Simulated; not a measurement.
Calculated with an electronic-structure code (gas phase, PBE0-D4/def2-TZVP geometries, no zero-point term in ΔE). CCSD(T)/CBS is the MP2 limit (def2-TZVPP, def2-QZVPP) plus CCSD(T) − MP2 in def2-TZVPP, frozen cores. DFT in def2-TZVPP. For Ga outer-core shells are correlated without core-valence functions, which leaves a few kJ/mol of doubt a bond. Scalar relativity is left out up to krypton. Each species was taken in one conformer, which may not be the lowest.

`F[CH2][AlH][GaH2]` + `CN[SiH3]` → `C[N]([SiH3])[GaH2]` + `F[CH2][AlH2]`  (cleavage of the Ga–Al bond)

`F[CH2][AlH][GaH2]`:

Cartesian coordinates in Å:
```
F -0.446 -0.066 1.986
C -1.334 0.345 0.978
Al -0.441 0.237 -0.795
Ga 1.939 -0.569 -0.799
H -1.667 1.361 1.225
H -2.225 -0.292 1.045
H -1.312 0.669 -2.060
H 2.318 -2.097 -0.926
H 3.168 0.412 -0.655
```

`CN[SiH3]`:

Cartesian coordinates in Å:
```
C -1.385 0.043 -0.181
N -0.150 0.449 0.454
Si 1.387 -0.141 -0.028
H -2.155 0.810 -0.064
H -1.219 -0.082 -1.255
H -1.789 -0.905 0.200
H -0.263 0.727 1.416
H 1.563 0.123 -1.482
H 1.600 -1.608 0.169
H 2.410 0.584 0.770
```

`C[N]([SiH3])[GaH2]`:

Z-matrix (Å, degrees):
```
C
N 1 1.458
H 1 1.097 2 111.7
H 1 1.097 2 111.7 3 -120.3
H 1 1.093 2 111.1 3 119.9
Si 2 1.726 1 116.2 3 60.3
Ga 2 1.836 1 120.3 3 -119.6
H 6 1.492 2 111.2 1 -59.6
H 6 1.485 2 108.5 1 179.8
H 6 1.492 2 111.2 1 59.2
H 7 1.558 2 117.7 1 179.9
H 7 1.564 2 114.6 1 -0.1
```

`F[CH2][AlH2]`:

Cartesian coordinates in Å:
```
F -0.058 0.654 1.778
C -0.458 0.605 0.440
Al 0.547 -0.748 -0.600
H -0.336 1.613 0.018
H -1.539 0.409 0.421
H 1.662 -1.638 0.084
H 0.183 -0.894 -2.140
```

```csv
species,PBE0 energy (Eh)
`F[CH2][AlH][GaH2]`,-2307.74639
`CN[SiH3]`,-386.37357
`C[N]([SiH3])[GaH2]`,-2311.57830
`F[CH2][AlH2]`,-382.54864
```

(1) Work out ΔE.

(2) What do rigid-rotor, harmonic-oscillator terms from PBE0-D4/def2-TZVP frequencies (298.15 K, 1 bar) make of the CCSD(T)/CBS value? (An estimate is asked.)

Largest T1 diagnostic among the species: 0.014.

## Answers

(1) ΔE = (-2311.57830) + (-382.54864) − (-2307.74639) − (-386.37357) = -0.00698 Eh = -18.3 kJ/mol. CCSD(T)/CBS gives -39.8 kJ/mol.

(2) Computed: ΔZPE = -8.6 kJ/mol, ΔH = -50.0 kJ/mol, ΔS = -22 J/(mol·K), ΔG = -43.5 kJ/mol. Modes under 50 cm⁻¹ make the entropy rough.

The D4 term adds −8.7 kJ/mol with B3LYP and −4.4 kJ/mol with PBE0; it sums over pairs of atoms, weighted by their polarisabilities, and B3LYP, whose exchange is more repulsive, gets the larger term. Leaving LDA and LC-ωPBE aside and taking each functional with its dispersion term where it has one, the values, not all of them listed here, spread over 17.8 kJ/mol, from B97M-V to HSE06-D4. LDA lies −12.1 kJ/mol from PBE without D4.

B3LYP here is the variant with VWN-RPA as its local correlation; programs differ in this.

Wall times of runs on species here (7 to 12 atoms): LC-wPBE/def2-TZVPP single point (3 runs), 1.6 to 3.5 s each; PBE0-D4/def2-TZVPP single point (4 runs), 1.6 to 5.5 s each; B97M-V/def2-TZVPP single point (4 runs), 6 to 11 s each; MP2/def2-QZVPP single point (4 runs), 8 to 39 s each; CCSD(T)/def2-TZVPP single point (4 runs), 15 s to 3.5 min each; PBE0-D4/def2-TZVP vibrational analysis (4 runs), 45 s to 2.8 min each. They ran on 2 to 4 threads of Arm Neoverse V1 or Arm Neoverse V2 (where recorded). Some hosts were shared, and the program was a development build.
